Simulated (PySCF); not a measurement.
Compound: C10H7O (charge -1).
Structure used (PBE0-D3(BJ)/def2-SVP), in Å, numbered top down from 1:
```xyz
18
C10H7O angstrom
O      3.4412   -1.6400   -0.4781
C      2.4055   -0.9670   -0.2978
C      2.4692    0.4761   -0.0332
C      1.3664    1.2575    0.1663
C      0.0493    0.7127    0.1306
C     -1.1067    1.4929    0.3291
C     -2.3767    0.9440    0.2899
C     -2.5102   -0.4431    0.0435
C     -1.4011   -1.2348   -0.1548
C     -0.0726   -0.7035   -0.1230
C      1.0698   -1.4879   -0.3245
H      3.4770    0.9048   -0.0041
H      1.4769    2.3321    0.3594
H     -0.9780    2.5651    0.5186
H     -3.2613    1.5676    0.4457
H     -3.5086   -0.8926    0.0093
H     -1.5208   -2.3065   -0.3449
H      0.9607   -2.5609   -0.5162
```

Mayer bond orders were computed from the PBE0/pcSseg-1 density (PySCF). Isolated species at its PBE0-D3(BJ)/def2-SVP geometry, gas phase. The pcSseg-1 basis has no diffuse functions, a weakness for an anion.

Question: Rank these bonds by Mayer order, highest first.
A. C11–C2
B. C3–C4
C. O1–C2
D. C5–C6
E. C6–C7
F. C2–C3

Answer: C (1.70), B (1.58), E (1.49), D (1.34), A (1.25), F (1.13).

Set the orders of all bonds between heavy atoms beside their lengths and the difference of the Mulliken charges at their ends.

| bond | Mayer order | length (Å) | q(first) − q(second) (e) |
| --- | --- | --- | --- |
| O1–C2 | 1.696 | 1.248 | -0.857 |
| C3–C4 | 1.583 | 1.366 | -0.157 |
| C8–C9 | 1.565 | 1.377 | +0.005 |
| C6–C7 | 1.489 | 1.384 | +0.076 |
| C5–C6 | 1.339 | 1.409 | -0.118 |
| C10–C11 | 1.332 | 1.400 | +0.156 |
| C7–C8 | 1.294 | 1.415 | -0.035 |
| C11–C2 | 1.250 | 1.434 | -0.511 |
| C9–C10 | 1.232 | 1.431 | -0.043 |
| C4–C5 | 1.224 | 1.426 | +0.129 |
| C10–C5 | 1.211 | 1.444 | +0.116 |
| C2–C3 | 1.131 | 1.469 | +0.499 |

The Mayer order sums products of elements of PS (density times overlap matrix) between the two atoms' basis functions, so it depends on the basis set.

The PBE0/pcSseg-1 NMR shielding run behind this (18 atoms in its input) took 23 s of wall time on 2 threads of AMD EPYC 7R43, with a peak memory of 1.9 GiB. The host was shared, so the time is rough.
